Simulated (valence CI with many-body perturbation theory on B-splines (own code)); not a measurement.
**Rn⁴⁺ in three bases**

Calculated by configuration interaction combined with many-body perturbation theory (CI+MBPT): four valence electrons over a frozen Dirac-Fock core [Xe] 4f14 5d10, a basis of 9 s, 9 p, 8 d, 6 f, 3 g, 1 h functions for each j, with the one-electron correlation potential Σ1, the two-electron term Σ2, the three-electron term Σ3, Breit, model QED; selected CI, second order for the rest, scaled by the run's own slope (own B-spline code, finite nucleus).

No measured levels were compared; by estimate levels hold to about 250 cm⁻¹ or 0.2 % of their energy and the worst to 1 %, as in measured heavy ions of charge 2 to 7; those with d or f electrons hold less well.

The reference run has the lowest level (6s^2 6p1/2^2) J=0 and an ionisation energy of 53.3540 eV. Its largest variational space holds 20000 state functions.

Levels are named by their leading jj configuration (3d3/2^4 stands for four electrons in 3d with j = 3/2), which in mixed levels can hold well under half, so a name can repeat and another be missing. Letters in brackets count levels of one name in rising energy.

Changed runs:
A. basis 6 s, 6 p, 5 d, 3 f, 1 g
B. basis 5 s, 5 p, 4 d, 2 f

Excitation energies of the reference run in cm⁻¹, and shifts in cm⁻¹:

| Level | Reference | A | B |
| --- | --- | --- | --- |
| (6s^2 6p1/2 6p3/2) J=1 | 34476 | -77 | -187 |
| (6s^2 6p1/2 6p3/2) J=2 | 39915 | -22 | -27 |
| (6s^2 6p3/2^2) J=2 | 79200 | -63 | -101 |
| (6s^2 6p3/2^2) J=0 | 93293 | +58 | +311 |
| (6s 6p1/2^2 6p3/2) J=2 | 133741 | -188 | -463 |
| (6s 6p1/2^2 6p3/2) J=1 | 150891 | -52 | -67 |
| (6s 6p1/2 6p3/2^2) J=2 [a] | 164684 | -185 | -395 |
| (6s^2 6p1/2 6d3/2) J=2 | 167526 | +3.3 | +119 |
| (6s 6p1/2 6p3/2^2) J=3 | 172966 | -96 | -103 |
| (6s^2 6p1/2 6d3/2) J=1 | 182938 | +94 | +422 |
| (6s^2 6p1/2 6d5/2) J=2 | 185040 | -0.3 | +185 |
| (6s^2 6p1/2 6d5/2) J=3 | 185112 | +16 | +273 |
| Ionisation energy (eV) | 53.3540 | -0.0332 | -0.0843 |

Timing: 3 timed runs behind this took 86 s to 2.6 min of wall time each, on one thread of Arm Neoverse V1. The hosts were shared with other jobs, which can slow a run.
